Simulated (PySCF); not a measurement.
Intended: Cl₂, charge -1, doublet, at a GFN2-xTB geometry (a state made from the parent by changing its charge; the spin is typed, not shown lowest), PBE0/6-31+G*, IEF-PCM(water) (PySCF).

The PySCF input:
```python
from pyscf import gto, scf, dft, solvent

mol = gto.Mole()
mol.atom = '''
    Cl   -0.00000000   -0.00000000   -1.28417277
    Cl    0.00000000    0.00000000    1.28417277
'''
mol.basis = '6-31+g*'
mol.charge = -1
mol.spin = 1
mol.verbose = 4
mol.build()

mf = dft.UKS(mol)
mf.xc = 'pbe0'
mf.PCM()
mf.kernel()
```

Output, abridged:

```
PySCF version 2.14.0

[INPUT] verbose = 4
[INPUT] num. atoms = 2
[INPUT] num. electrons = 35
[INPUT] charge = -1
[INPUT] spin (= nelec alpha-beta = 2S) = 1
[INPUT] symmetry False subgroup None
[INPUT] Mole.unit = angstrom
[INPUT] Symbol           X                Y                Z      unit          X                Y                Z       unit  Magmom
[INPUT]  1 Cl     0.000000000000   0.000000000000  -1.284172770000 AA    0.000000000000   0.000000000000  -2.426734831924 Bohr   0.0
[INPUT]  2 Cl     0.000000000000   0.000000000000   1.284172770000 AA    0.000000000000   0.000000000000   2.426734831924 Bohr   0.0

nuclear repulsion = 59.5450306721112
number of shells = 20
number of NR pGTOs = 110
number of NR cGTOs = 44
basis = 6-31+g*
ecp = {}

******** <class 'pyscf.dft.uks.UKS'> ********
method = UKS
initial guess = minao
damping factor = 0
level_shift factor = 0
DIIS = <class 'pyscf.scf.diis.CDIIS'>
diis_start_cycle = 1
diis_space = 8
diis_damp = 0
SCF conv_tol = 1e-09
SCF conv_tol_grad = None
SCF max_cycles = 50
direct_scf = True
direct_scf_tol = 1e-13
number electrons alpha = 18  beta = 17
XC library pyscf.dft.libxc version 7.1.2
    S. Lehtola, C. Steigemann, M. J. T. Oliveira, and M. A. L. Marques,  SoftwareX 7, 1–5 (2018)
XC functionals = pbe0
    C. Adamo and V. Barone,  J. Chem. Phys. 110, 6158 (1999)
    M. Ernzerhof and G. E. Scuseria,  J. Chem. Phys. 110, 5029 (1999)
radial grids:
    Treutler-Ahlrichs [JCP 102, 346 (1995); DOI:10.1063/1.469408] (M4) radial grids

becke partition: Becke, JCP 88, 2547 (1988); DOI:10.1063/1.454033
pruning grids: <function nwchem_prune>
grids dens level: 3
symmetrized grids: False
atomic radii adjust function: <function treutler_atomic_radii_adjust>
small_rho_cutoff = 0
Set gradient conv threshold to 3.16228e-05
tot grids = 37760
init E= -919.862604891632

cycle= 1 E= -920.087258629398  delta_E= -0.225  |g|=  0.2  |ddm|= 0.909
cycle= 2 E= -920.098909511374  delta_E= -0.0117  |g|= 0.184  |ddm|= 0.749
cycle= 3 E= -920.120912817403  delta_E= -0.022  |g|= 0.00863  |ddm|= 0.329
cycle= 4 E= -920.120953529677  delta_E= -4.07e-05  |g|= 0.00427  |ddm|= 0.0161
cycle= 5 E= -920.120963819156  delta_E= -1.03e-05  |g|= 0.000472  |ddm|= 0.00731
cycle= 6 E= -920.120964057178  delta_E= -2.38e-07  |g|= 6.9e-05  |ddm|= 0.00137
cycle= 7 E= -920.120964063536  delta_E= -6.36e-09  |g|= 9.15e-06  |ddm|= 0.000269
cycle= 8 E= -920.120964063616  delta_E= -8e-11  |g|= 5.8e-07  |ddm|= 2.12e-05
Extra cycle  E= -920.120964063616  delta_E= 9.09e-13  |g|= 2.15e-07  |ddm|= 2.4e-06
converged SCF energy = -920.120964063616  <S^2> = 0.75289086  2S+1 = 2.0028888
```

Q: What went wrong, and how is it mended?

A: mf.PCM() returns a new object, which wasn't kept. The run ends without an error, but with the wrong result: -920.12096 Eh against -920.21483 Eh for the correct input (58.90 kcal/mol). Mend: mf = mf.PCM().
```diff
 mf.xc = 'pbe0'
-mf.PCM()
+mf = mf.PCM()
+mf.with_solvent.method = 'IEF-PCM'
+mf.with_solvent.eps = 78.3553
 mf.kernel()
```
